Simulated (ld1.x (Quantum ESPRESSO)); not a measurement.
# Before and after: TM potential for Np (Z = 93)

Np, norm-conserving Troullier–Martins (Kleinman–Bylander form), made with ld1.x (Quantum ESPRESSO) 7.5 (PBEsol, scalar-relativistic). Core [Xe] 4f14 5d10, reference 5f4 6s2 6p6 6d1 7s2 7p0. Waves: 6p (bound): rc 2.60 bohr; 6d (bound): rc 3.10 bohr; 5f (bound): rc 1.85 bohr; 6s (bound): rc 1.45 bohr. Local part: the s channel. Core correction: none.

Occupied shells without a wave of their own: 7s. They enter only through the test configuration that unscreens the potential.

Change: all radii scaled by about 1.12 (s 1.62, p 2.92, d 3.48, f 2.08 bohr).

Cutoffs: the cutoffs (Ry, on a coarse ladder) from which the occupation-weighted sum of valence levels, in a spherical-Bessel basis at the reference potential, stays within 10 and 1 mRy of its value at 400 Ry; they do not see the model core or the augmentation charge, which bear on the density cutoff. Errors are all-electron minus pseudo energies relative to the spin-unpolarised reference configuration.

Q: Predict the effect on cutoff, ghosts and configuration errors.

A: The potential gets softer (90 Ry and 110 Ry → 80 Ry and 100 Ry); of the 7 tests that both files solve, the error grows in 6 and shrinks in 0 by more than 15 % and 0.3 meV (median size 89.6 → 132.3 meV); neither file shows a bound ghost. A larger radius leaves more room for a smooth pseudo-wave, so fewer plane waves are needed. More of the atom is replaced by a form fitted at one configuration, so other configurations suffer.

```tsv
quantity	base	changed
cutoff, loose	90 Ry	80 Ry
cutoff, tight	110 Ry	100 Ry
loose cutoff by channel (10 mRy a level)	p 10 Ry, d 8 Ry, f 80 Ry, s 50 Ry	p 10 Ry, d 8 Ry, f 70 Ry, s 45 Ry
bound ghosts	none	none
largest miss of a reference level, eV	0.07	0.10
error for 5f4 6s2 6p6 6d1 7s1 7p0, meV [ΔE 6.86 eV]	-90	-132
error for 5f4 6s2 6p6 6d1 7s0 7p0, meV [ΔE 19.09 eV]	-229	-338
error for 5f4 6s2 6p6 6d0 7s0 7p0, meV [ΔE 37.41 eV]	-315	-460
error for 5f4 6s2 6p6 6d1.5 7s1.5 7p0, meV [ΔE 1.04 eV]	-34	-50
error for 5f4 6s2 6p6 6d0 7s2 7p0, meV [ΔE 5.41 eV]	-8.2	-8.4
error for 5f3 6s2 6p6 6d1 7s2 7p0, meV [ΔE 9.63 eV]	+118	+174
error for 5f4 6s2 6p6 6d1 7s0 7p2, meV [ΔE 6.83 eV]	-59	-98
```

Base: The 7s level has no wave, so the channel is fitted at the deeper level alone: the likely source of the large errors. Changed file: The 7s level has no wave, so the channel is fitted at the deeper level alone: the likely source of the large errors.

Two timed runs behind this took 4 s of wall time each, on one thread (processor not recorded).
